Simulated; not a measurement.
The numbers below are computed, except where a source is named.
All-electron atom: the niobium ion Nb+ in [Kr] 4d4. Level of theory: Dirac Kohn-Sham, PBEsol, spin-unpolarised, spherical densities, point nucleus; open shells fill j = l - 1/2 first (a radial shooting solver on a logarithmic mesh with Libxc functionals).

Spin-orbit splittings of the eigenvalues, e(l+1/2) - e(l-1/2), with zeta = 2 splitting/(2l+1) and mean radii in bohr:

| shell | occ. | splitting (eV) | zeta (eV) | <r> j=l-1/2 | <r> j=l+1/2 |
|---|---|---|---|---|---|
| 2p | 6 | 95.69 | 63.79 | 0.1346 | 0.1391 |
| 3p | 6 | 15.50 | 10.34 | 0.4388 | 0.4494 |
| 3d | 10 | 2.887 | 1.155 | 0.4311 | 0.4346 |
| 4p | 6 | 2.098 | 1.398 | 1.284 | 1.316 |
| 4d | 4 | 0.1666 | 0.06664 | 2.049 | 2.072 |

Run time: the run behind this took 0.12 s (wall time) on one thread (processor not recorded).
